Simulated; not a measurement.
Reactions of `N[SiH2][SiH2]N`.

Computed with an electronic-structure code on PBE0-D4/def2-TZVP structures; ΔE is electronic, products minus reactants. CCSD(T)/CBS adds triple-zeta CCSD(T) − MP2 to the extrapolated MP2 energy (def2 sets, frozen cores). This one scheme is used for every species, atoms too. DFT in def2-TZVPP. Open shells (•) are unrestricted, without spin–orbit coupling. Spin–orbit coupling would lower the free atoms: a little for Si. def2 core potentials past Kr. For Ge, Te outer-core shells are correlated without core-valence functions, so the limit isn't a true one: a few kJ/mol of doubt a bond, and 10 to 20 or more in all where bonds break to atoms. Scalar relativity is left out up to krypton. Each species was taken in one conformer, which may not be the lowest.

```tsv
reaction	HF/CBS(def2) (kJ/mol)	CCSD/CBS(def2) (kJ/mol)	B2PLYP (kJ/mol)	ωB97X-V (kJ/mol)	CCSD(T)/CBS(def2) (kJ/mol)
`N[SiH2][SiH2]N` + `CNBO` → `CN[SiH2][SiH2]N` + `NBO`	6	6	6	5	6
`N[SiH2][SiH2]N` → 2 `N[SiH2]`•	224	314	294	319	319
`N[SiH2][SiH2]N` + `N=C(N)[TeH]` → `N[SiH2][TeH]` + `N=C(N)[SiH2]N`	-116	-103	-98	-99	-100
`N[SiH2][SiH2]N` + `N[SiH2][S][GeH3]` → `N[SiH2]S[SiH2]N` + `N[SiH2][GeH3]`	-43	-52	-51	-50	-53
`N[SiH2][SiH2]N` + `C=C(F)S[SiH3]` → `N[SiH2][SiH2]F` + `C=C(N)S[SiH3]`	-123	-121	-118	-113	-120
`N[SiH2][SiH2]N` + `N=CB(O)Cl` → `N=C[SiH2][SiH2]N` + `NB(O)Cl`	-59	-59	-59	-59	-58
`N[SiH2][SiH2]N` + `FC([SiH3])SS` → `N[SiH2]C(F)[SiH3]` + `N[SiH2]SS`	-116	-105	-102	-97	-102
`N[SiH2][SiH2]N` + `[OH][Al]([SH])[Cl]` → `N[SiH2][Al]([OH])[Cl]` + `N[SiH2]S`	35	38	36	38	38
`N[SiH2][SiH2]N` → 8 H• + 2 N• + 2 Si•	2737	3813	3804	3886	3859
`N[SiH2][SiH2]N` + `COCOC=O` → `CO[SiH2][SiH2]N` + `NCOC=O`	-48	-45	-47	-44	-45
```

Largest T1 diagnostic: 0.015, for `N[SiH2]`•.

Wall times of runs on species here (6 to 15 atoms): PBE0-D4/def2-TZVPP single point (26 runs), 1.1 to 12 s each on 2 to 4 threads, plus one NVIDIA H100 GPU for 2 of the runs; CCSD(T)/def2-TZVPP single point (26 runs), 7 s to 6.6 min each on 2 to 4 threads, plus one NVIDIA H100 GPU for 2 of the runs. They ran on various AMD EPYC, Arm Neoverse and Intel Xeon processors (where recorded). Some hosts and some GPUs were shared, so the times are rough. The program was a development build.
